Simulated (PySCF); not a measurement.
Several orderings of computed values.

Species are written as SMILES; each is one conformer at its optimised geometry, gas phase, non-relativistic unless stated. Electronic properties by PySCF.

Dipoles, sizes and rotational constants follow the conformer. The torsions of the flexible species, by atom-mapped SMILES:
- `[CH3:1][O:2][Si:3]([F:4])([O:5][CH3:6])[SiH2:7][SiH3:8]`: C1–O2–Si3–F4 -63°, O2–Si3–O5–C6 175°, O2–Si3–Si7–Si8 61°
- `[CH3:1][CH2:2][P+:3]1([CH2:4][C:5]#[N:6])[CH2:7][CH2:8][CH2:9]1`: C1–C2–P3–C4 -56°, C2–P3–C4–C5 -56°
- `[CH2:1]=[C:2]([CH3:3])[C@@H:4]1[O:5][Si@H:6]([Cl:7])[O:8][C:9]1=[O:10]`: C1–C2–C4–O5 19°
- `[CH3:1][Si:2]([CH3:3])([Cl:4])[Si:5]([CH3:6])([Cl:7])[Cl:8]`: C1–Si2–Si5–C6 91°
- `[CH2:1]=[CH:2][P@@H+:3]([CH2:4][C:5]#[N:6])[CH2:7][CH2:8][CH3:9]`: C1–C2–P3–C4 123°, C2–P3–C4–C5 67°, C2–P3–C7–C8 -179°, P3–C7–C8–C9 -172°
- `[CH3:1][Si@@H:2]([OH:3])[Si@@:4]([CH3:5])([F:6])[O:7][SiH3:8]`: C1–Si2–Si4–C5 -45°, Si2–Si4–O7–Si8 45°, H–O3–Si2–C1 -52°
- `[F:1][c:2]1[cH:3][c:4]([SiH3:5])[n:6]([CH:7]2[CH2:8][CH2:9]2)[n:10]1`: C4–N6–C7–C8 141°
- `[H]/[N:7]=[CH:6]\[C:5](=[CH:4]\[N:2]([CH3:1])[CH3:3])[SiH2:8][Cl:9]`: C1–N2–C4–C5 169°, C4–C5–C6–N7 -19°, C4–C5–Si8–Cl9 82°
- `[CH3:1][O:2][CH2:3][P@H+:4]([CH3:5])[n:6]1[cH:7][cH:8][cH:9][cH:10]1`: C1–O2–C3–P4 173°, O2–C3–P4–C5 58°, C3–P4–N6–C7 88°

The conformers of `C=C(C(N)=O)[Si@@H](O)[SiH2]NC` aren't listed.

Task: Rank by HOMO energy, lowest first (PBE0/pcSseg-1 at GFN2-xTB geometries).
A. `CC1=CC(F)=C[Si]1(F)F`
B. `CO[Si](F)(OC)[SiH2][SiH3]`
C. `CC[P+]1(CC#N)CCC1`
D. `C=C(C)[C@@H]1O[Si@H](Cl)OC1=O`

Result: C (-13.62 eV), B (-8.21 eV), D (-7.50 eV), A (-7.11 eV).

Task: Rank by smallest rotational constant, lowest first (GFN2-xTB).
A. `CO[Si](F)(OC)[SiH2][SiH3]`
B. `C[C@H]1C=C(F)C[CH][CH+]1` [radical]
C. `C[Si](C)(Cl)[Si](C)(Cl)Cl`
D. `C=C[P@@H+](CC#N)CCC`
E. `C#CC#C[CH]C#N` [radical]
F. `C1[P+](CC#N)(CC1)CC`

Result: C (0.534 GHz), A (0.587 GHz), D (0.682 GHz), F (0.855 GHz), E (0.954 GHz), B (1.199 GHz).

Task: Rank by dipole moment, lowest first (PBE0/pcSseg-1 at GFN2-xTB geometries).
A. `[H]/N=C\C(=C\N(C)C)[SiH2]Cl`
B. `C1(CC1)n1nc(F)cc1[SiH3]`
C. `C[Si@@](F)([Si@H](O)C)O[SiH3]`
D. `CO[Si](F)(OC)[SiH2][SiH3]`
E. `CC1=CC(F)=C[Si]1(F)F`
F. `C(=C)([C@@H]1O[Si@@H](OC1=O)Cl)C`

Result: D (1.54 D), E (2.09 D), F (2.39 D), C (2.99 D), B (3.33 D), A (6.10 D).

Task: Give the two extremes of that set in atomic units.

Result: `CO[Si](F)(OC)[SiH2][SiH3]`: 0.60 au; `[H]/N=C\C(=C\N(C)C)[SiH2]Cl`: 2.40 au.

Task: Rank by HOMO–LUMO gap, highest first (PBE0/pcSseg-1 at GFN2-xTB geometries).
A. `C=C(C(N)=O)[Si@@H](O)[SiH2]NC`
B. `COC[P@H+](C)n1cccc1`
C. `C1CC1n1nc(cc1[SiH3])F`
D. `C=C(C)[C@@H]1O[Si@H](Cl)OC1=O`
E. `N(/C=C(/C=N\[H])[SiH2]Cl)(C)C`

Result: D (7.04 eV), C (6.56 eV), B (6.18 eV), E (5.17 eV), A (4.85 eV).

Timing: 13 timed runs behind this (inputs of 9 to 23 atoms) needed 24 s to 3.4 min of wall time each (median 72 s), on one thread of various Arm Neoverse and Intel Xeon processors (where recorded). Some hosts were shared with other jobs, which can slow a run.
